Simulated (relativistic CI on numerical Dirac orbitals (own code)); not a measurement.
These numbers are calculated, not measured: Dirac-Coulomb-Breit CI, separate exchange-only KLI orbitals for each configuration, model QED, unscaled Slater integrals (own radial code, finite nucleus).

The strongest absorption lines from the ground level of an ion, among the configurations computed and to levels below about 454 eV (vacuum wavelength in Å, gf): 29.029 (4.1), 30.043 (4.9), 46.190 (2.9), 46.561 (9.3), 49.039 (3.1), 55.317 (2), 56.408 (2.3), 57.543 (1.9).

Q: Which ion is it?
A. Rg XLIV
B. Mc XLVI
C. Rg XLII
D. Lr XXXIV

A: C. Rg XLII has 70 electrons and the ground level 5s²5p⁶5d² ³F2; the strongest line goes to 5s²5p⁶5d5f ³G°3. The pattern of lines fixes the number of electrons, and along that sequence the line energies rise steadily with the charge (about as its square where n changes within one kind of shell, about linearly where n is kept but much faster in heavy ions where fine structure, which grows about as Z⁴, sets the gap, and irregularly where shells cross), which fixes Z. Configurations outside the model, such as inner-shell arrays, can give stronger lines. At this charge energies of transitions that change n are usually good to better than 1 %, and those within a shell (Δn = 0) to a few per cent.

LS names give the leading component of a level, which can be under half, so a name can repeat, a term be missing and a line seem to break the LS rules.

Timing: the run behind this took 2.8 s of wall time on one thread of Arm Neoverse N1. The host was shared, so the time is rough.
